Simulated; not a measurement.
Two isomers of CH5BOS: A = `CB(O)S`, B = `CSBO`.

Calculated with an electronic-structure code (gas phase, PBE0-D4/def2-TZVP geometries, no zero-point term in ΔE). CBS: MP2 limit from def2 TZ/QZ plus the TZ coupled-cluster correction, frozen cores. Functionals use def2-TZVPP. B3LYP here is the variant with VWN-RPA as its local correlation; programs differ in this. One conformer a species, not always the lowest.

A:

Z-matrix (Å, degrees):
```
C
B 1 1.565
H 1 1.094 2 110.8
H 1 1.094 2 111.3 3 118.3
H 1 1.091 2 111.4 3 -120.6
O 2 1.359 1 119.2 3 118.3
S 2 1.829 1 122.6 3 -61.5
H 6 0.961 2 115.1 1 -179.8
H 7 1.341 2 96.8 1 -0.2
```

B:

Z-matrix (Å, degrees):
```
C
S 1 1.810
H 1 1.089 2 110.2
H 1 1.089 2 109.3 3 120.3
H 1 1.089 2 109.3 3 -120.3
B 2 1.792 1 102.3 3 0.2
O 6 1.356 2 117.9 1 180.0
H 6 1.201 2 120.0 1 -0.0
H 7 0.959 6 113.0 2 -180.0
```

Which isomer does CCSD(T)/CBS put lower? Give the gap. (Best estimate.)

The program gave: A, by 60.8 kJ/mol.

Give E(B) − E(A) in kJ/mol with BLYP-D4, B3LYP-D4, CCSD/def2-TZVPP, B2PLYP, r2SCAN-D4, ωB97M-V, PBE0-D4. (Estimate.)

The program gave: BLYP-D4 56.7, B3LYP-D4 59.2, CCSD/def2-TZVPP 63.0, B2PLYP 59.2, r2SCAN-D4 63.2, ωB97M-V 61.8, PBE0-D4 60.8. None reverses the order clearly.

Does the order hold for the free energy at 298.15 K (harmonic terms from PBE0-D4)? (An estimate is asked.)

Computed: Yes: G(B) − G(A) = +63.8 kJ/mol, for one conformer each. Modes under 60 cm⁻¹, often nearly free rotors, make the harmonic entropy too high.

Largest T1 diagnostic: 0.013.

From BLYP to BHLYP (50 % exact exchange), in def2-TZVPP and without D4, E(B) − E(A) moves by +5.2 kJ/mol. At CCSD(T), def2-SVP lies +6.9 kJ/mol from the extrapolated value and def2-TZVPP +1.1 kJ/mol.

Wall times of runs on species here (9 atoms): BLYP-D4/def2-TZVPP single point (2 runs), 1.7 to 1.8 s each; CCSD(T)/def2-SVP single point (2 runs), 2.2 to 2.5 s each; r2SCAN-D4/def2-TZVPP single point (2 runs), 3.4 to 4.3 s each; B97M-V/def2-TZVPP single point (2 runs), 5.5 to 9 s each; CCSD(T)/def2-TZVPP single point (2 runs), 28 to 57 s each; PBE0-D4/def2-TZVP vibrational analysis (2 runs), 87 s to 1.7 min each. They ran on 2 threads of Arm Neoverse V2 (where recorded). Some hosts were shared, and the program was a development build.
